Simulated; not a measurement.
Gas-phase electronic energies from the program, PBE0-D4/def2-TZVP geometries. CBS: MP2 limit from def2 TZ/QZ plus the TZ coupled-cluster correction, frozen cores. DFT in def2-TZVPP. For Se outer-core shells are correlated without core-valence functions, which leaves a few kJ/mol of doubt a bond. Scalar relativity is left out up to krypton. One conformer a species, not always the lowest.

Reaction (cleavage of the Si–Al bond): `C[SiH2][Al]1[CH2][SiH2]1` + `O=C[SeH]` → `C[SiH2][Se]C=O` + `[CH2]1[AlH][SiH2]1`

`C[SiH2][Al]1[CH2][SiH2]1`:

Cartesian coordinates in Å:
```
C -1.494 -2.250 1.287
Si -1.708 -0.802 0.108
Al 0.346 0.472 -0.282
C 1.023 2.102 -1.144
Si 2.554 1.247 -0.366
H -1.170 -1.904 2.271
H -2.436 -2.790 1.407
H -0.743 -2.947 0.911
H -2.760 0.124 0.623
H -2.183 -1.295 -1.220
H 0.770 3.094 -0.766
H 1.020 2.123 -2.237
H 3.185 2.016 0.741
H 3.598 0.811 -1.334
```

`O=C[SeH]`:

Cartesian coordinates in Å:
```
O 0.972 0.495 -1.405
C 0.246 0.364 -0.472
Se 0.090 -1.286 0.512
H -0.404 1.165 -0.078
H -0.904 -0.739 1.444
```

`C[SiH2][Se]C=O`:

Cartesian coordinates in Å:
```
C 0.241 0.734 1.777
Si 0.423 0.753 -0.077
Se 1.008 -1.305 -0.897
C -0.653 -1.669 -1.837
O -0.851 -2.682 -2.423
H -0.028 1.729 2.141
H 1.178 0.439 2.254
H -0.534 0.030 2.083
H 1.458 1.730 -0.497
H -0.865 1.077 -0.752
H -1.376 -0.836 -1.772
```

`[CH2]1[AlH][SiH2]1`:

```xyz
8

C    -0.651    0.619   -0.186
Al    1.259    0.794    0.173
Si    0.006   -1.167    0.103
H    -1.226    0.971    0.680
H    -1.205    0.848   -1.095
H     2.413    1.869    0.281
H     0.032   -1.975   -1.147
H    -0.627   -1.959    1.192
```

| level | ΔE (kJ/mol) |
| --- | --- |
| B2PLYP | -50.3 |
| CCSD(T)/def2-TZVPP | -47.1 |

Question: What does CCSD(T)/CBS give? (Best estimate.)

Answer: the program gave: -54.0 kJ/mol. The listed levels differ from it by 3.7, 6.9 kJ/mol.

Largest T1 diagnostic among the species: 0.015.

The D4 term adds −5.0 kJ/mol with B3LYP and −2.4 kJ/mol with PBE0; it sums over pairs of atoms, weighted by their polarisabilities, and B3LYP, whose exchange is more repulsive, gets the larger term. From PBE to PBE0 (25 % exact exchange), in def2-TZVPP and without D4, ΔE moves by −4.3 kJ/mol.

B3LYP here is the variant with VWN-RPA as its local correlation; programs differ in this.

CCSD(T)/CBS has its own doubt, a few kJ/mol and more with outer-core shells, so smaller differences from it don't rank the levels.

Wall times of runs on species here (5 to 14 atoms): PBE0-D4/def2-TZVPP single point (4 runs), 2.2 to 7 s each on 2 to 4 threads; PBE0-D4/def2-TZVP relaxation (4 runs), 23 to 36 s each on 2 to 4 threads; PBE0-D4/def2-TZVP vibrational analysis (2 runs), 69 to 74 s each on 2 threads; CCSD(T)/def2-TZVPP single point (4 runs), 21 s to 15 min each on 2 to 4 threads. They ran on Arm Neoverse N1 or Arm Neoverse V1. The hosts were shared, so the times are rough. The program was a development build.
